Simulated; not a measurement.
Results of a calculation; reference values are marked as such.
F3+, configuration [He] 2s2 2p2. Code: a radial shooting solver on a logarithmic mesh with Libxc functionals. Model: scalar-relativistic Kohn-Sham, RPBE, spin-polarised, spherical densities, point nucleus; open shells are filled with parallel spins first.

Radial electron density D(r) = 4 pi r^2 rho(r):

r (bohr)  D(r) (e/bohr)   spin D(r)
0.008303         0.3460  -0.0000350
0.009213         0.4189  -0.0000404
0.01014          0.4990  -0.0000454
0.01125          0.6018  -0.0000504
0.01239          0.7142  -0.0000540
0.01374          0.8577  -0.0000553
0.01513           1.013  -0.0000524
0.01679           1.210  -0.0000419
0.01848           1.422  -0.0000211
0.0205            1.687   0.0000203
0.02275           1.994   0.0000917
0.02504           2.317    0.000198
0.02779           2.714    0.000378
0.03059           3.126    0.000633
0.03394           3.622     0.00105
0.03736           4.125     0.00162
0.04146           4.717     0.00252
0.04563           5.301     0.00374
0.05063           5.965     0.00563
0.05574           6.594     0.00812
0.06185           7.276      0.0119
0.06808           7.886      0.0169
0.07554           8.498      0.0243
0.08382           9.027      0.0348
0.09226           9.414      0.0479
0.1024            9.690      0.0672
0.1127            9.788      0.0910
0.125             9.701       0.125
0.1376            9.434       0.166
0.1527            8.946       0.224
0.1681            8.330       0.292
0.1865            7.523       0.383
0.2053            6.700       0.487
0.2278            5.791       0.623
0.2528            4.944       0.783
0.2783            4.282       0.953
0.3088            3.754        1.16
0.3399            3.474        1.37
0.3771            3.400        1.60
0.4151            3.522        1.81
0.4606            3.805        2.02
0.5071            4.133        2.18
0.5626            4.471        2.30
0.6193            4.689        2.33
0.6872            4.753        2.28
0.7564            4.617        2.16
0.8394            4.257        1.95
0.9314            3.710        1.67
1.025             3.096        1.38
1.138             2.392        1.06
1.252             1.774       0.785
1.389             1.196       0.530
1.529            0.7768       0.346
1.697            0.4503       0.203
1.868            0.2517       0.116
2.073            0.1216      0.0578
2.282           0.05611      0.0277
2.532           0.02152      0.0111
2.787          0.007872     0.00423
3.092          0.002298     0.00130

D(r) has 2 maxima, at r = 0.114, 0.676 bohr, and minima at 0.371 bohr, inside which lie 2.18 electrons.

Cost: the calculation behind this needed 0.13 s on one thread (processor not recorded).
